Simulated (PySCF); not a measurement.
Compound: (Me)3Hf-S-SiH3, C3H12HfSSi (singlet state).
Bonds: Hf1–C2, Hf1–C3, Hf1–C4, Hf1–S5, S5–Si6. Hydrogens: H7, H8, H9 on C2; H10, H11, H12 on C3; H13, H14, H15 on C4; H16, H17, H18 on Si6.

The closed-shell ground state was solved at several levels (PySCF, density fitting, gas phase). Geometry: PBE0-D3(BJ)/def2-SVP; no solvent, vibrations or thermal averaging. Atoms past krypton carry effective core potentials; spin–orbit coupling is left out.

| level | basis functions | HOMO (eV) | LUMO (eV) | gap (eV) | dipole (D) |
| --- | --- | --- | --- | --- | --- |
| PBE0/pcSseg-1 (def2-TZVP on Hf) | 199 | -7.45 | -1.11 | 6.34 | 1.37 |
| wB97X-D/pcSseg-1 (def2-TZVP on Hf) | 199 | -9.31 | 0.64 | 9.95 | 1.45 |

**Question.** What might CAM-B3LYP/def2-SVPD (242 basis functions) give for the same quantities?

**Answer.** HOMO -8.71 eV, LUMO -0.03 eV, gap 8.68 eV, dipole 1.17 D.

**Question.** Over all these levels, which gives the widest orbital gap and which the narrowest?

**Answer.** wB97X-D/pcSseg-1 (def2-TZVP on Hf) (range-separated hybrid) has the widest, 9.95 eV, and PBE0/pcSseg-1 (def2-TZVP on Hf) (global hybrid, 25 % exact exchange) the narrowest, 6.34 eV. The two share the basis. From the narrowest to the widest the HOMO moves by -1.86 eV and the LUMO by +1.75 eV.

**Question.** How far do the dipole and the HOMO energy spread over the levels?

**Answer.** The dipole runs from 1.17 to 1.45 D (mean 1.33 D) and the HOMO from -9.31 to -7.45 eV.

Wall time of the runs with 18 atoms in the input: wB97X-D/pcSseg-1 Hf:def2-TZVP NMR shielding, 59 s; PBE0/pcSseg-1 Hf:def2-TZVP NMR shielding, 66 s; TDDFT CAM-B3LYP/def2-SVPD, 93 s. They ran on one thread of Intel Xeon Platinum 8259CL. This isn't a like-for-like benchmark. The hosts were shared with other jobs.
